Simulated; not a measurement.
Reactions of CH$_{6}$FGeNO, SMILES `[OH][GeH2][NH]CF`.

Isolated molecules relaxed with PBE0-D4/def2-TZVP; ΔE leaves out vibrations. CCSD(T)/CBS is the MP2 limit (def2-TZVPP, def2-QZVPP) plus CCSD(T) − MP2 in def2-TZVPP, frozen cores. This one scheme is used for every species. Functionals use def2-TZVPP. For Ga, Ge outer-core shells are correlated without core-valence functions, which leaves a few kJ/mol of doubt a bond. Scalar relativity is left out up to krypton. Each species was taken in one conformer, which may not be the lowest.

```tsv
reaction	PBE0-D4 (kJ/mol)	CCSD(T)/CBS(def2) (kJ/mol)
`[OH][GeH2][NH]CF` + `[CH3][GaH][SiH3]` → `[OH][GeH2][SiH3]` + `[CH3][GaH][NH]CF`	-26	-29
`[OH][GeH2][NH]CF` + `C=C[SiH3]` → `C=C([SiH3])CF` + `[NH2][GeH2][OH]`	4	4
`[OH][GeH2][NH]CF` → `NCF` + `[OH][GeH]`	122	122
`[OH][GeH2][NH]CF` → `[CH3][Ge]([NH2])([OH])[F]`	-197	-211
`[OH][GeH2][NH]CF` + H₂ → `C[NH][GeH2][OH]` + H–F	-54	-62
`[OH][GeH2][NH]CF` + `O[SiH2]O` → `O[SiH2][O][GeH2][OH]` + `NCF`	-35	-34
`[OH][GeH2][NH]CF` + CH₃OH → `C[O][GeH2][OH]` + `NCF`	-17	-16
`[OH][GeH2][NH]CF` + `BO` → `BOCF` + `[NH2][GeH2][OH]`	36	35
`[OH][GeH2][NH]CF` + CH₃NH₂ → `C[NH][GeH2][OH]` + `NCF`	2	3
```

Largest T1 diagnostic: 0.016, for `[OH][GeH]`.

Wall-clock times of runs on species here (2 to 12 atoms): PBE0-D4/def2-TZVPP single point (20 runs), 0.05 to 6 s each; PBE0-D4/def2-TZVP vibrational analysis (15 runs), 0.15 s to 3.1 min each. They ran on 2 to 4 threads of various AMD EPYC and Arm Neoverse processors (where recorded). Some hosts were shared, and the program was a development build.
